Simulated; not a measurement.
Nb, configuration [Kr] 4d4 5s1 (the NIST ground configuration). Method: scalar-relativistic Kohn-Sham, LDA (Slater exchange, VWN5 correlation), spin-polarised, spherical densities, point nucleus; open shells are filled with parallel spins first (spin-orbit coupling, left out, can overturn this in heavy ions); computed with a radial shooting solver on a logarithmic mesh with Libxc functionals.

Normalised radial functions P(r) = r R(r), r in bohr:

r,4p up,5s up
0.001226,0.0006,0.0116
0.001416,0.0008,0.0133
0.001648,0.0011,0.0152
0.001903,0.0014,0.0172
0.002216,0.0018,0.0196
0.002559,0.0023,0.0222
0.002979,0.0031,0.0252
0.00344,0.0040,0.0283
0.004005,0.0053,0.0319
0.004625,0.0068,0.0356
0.005385,0.0089,0.0398
0.006219,0.0116,0.0440
0.007239,0.0151,0.0485
0.008361,0.0195,0.0528
0.009733,0.0254,0.0572
0.01124,0.0325,0.0610
0.01309,0.0419,0.0642
0.01511,0.0531,0.0663
0.01759,0.0678,0.0670
0.02032,0.0848,0.0656
0.02365,0.1063,0.0616
0.02732,0.1303,0.0547
0.03155,0.1579,0.0443
0.03673,0.1904,0.0293
0.04242,0.2234,0.0111
0.04938,0.2585,-0.0118
0.05703,0.2893,-0.0359
0.06639,0.3150,-0.0621
0.07667,0.3277,-0.0850
0.08926,0.3225,-0.1034
0.1031,0.2939,-0.1115
0.12,0.2333,-0.1062
0.1386,0.1445,-0.0854
0.1613,0.0199,-0.0462
0.1863,-0.1193,0.0046
0.2169,-0.2721,0.0655
0.2505,-0.4007,0.1199
0.2916,-0.4919,0.1606
0.3368,-0.5121,0.1712
0.3921,-0.4452,0.1446
0.4528,-0.2944,0.0827
0.5272,-0.0560,-0.0128
0.6088,0.2165,-0.1151
0.7031,0.4953,-0.2070
0.8186,0.7501,-0.2680
0.9453,0.9160,-0.2733
1.101,0.9870,-0.2145
1.271,0.9542,-0.1029
1.48,0.8345,0.0559
1.709,0.6729,0.2207
1.989,0.4886,0.3822
2.297,0.3297,0.5015
2.675,0.1967,0.5763
3.089,0.1086,0.5931
3.596,0.0513,0.5574
4.153,0.0221,0.4837
4.835,0.0077,0.3810
5.583,0.0024,0.2780
6.5,0.0006,0.1802
7.507,0.0001,0.1075
8.739,0.0000,0.0553
10.09,0.0000,0.0259
11.75,0.0000,0.0101
13.57,0.0000,0.0035

4p up: eigenvalue -35.051 eV, 2 radial nodes at r = 0.165, 0.544 bohr, <r> = 1.31 bohr, 90 % of the charge inside 1.95 bohr. 5s up: eigenvalue -4.668 eV, 4 radial nodes at r = 0.0458, 0.184, 0.517, 1.41 bohr, <r> = 3.58 bohr, 90 % of the charge inside 5.34 bohr.

Timing: the calculation behind this needed 0.31 s (wall time) on one thread of Arm Neoverse N1. The host was shared, so the time is rough.
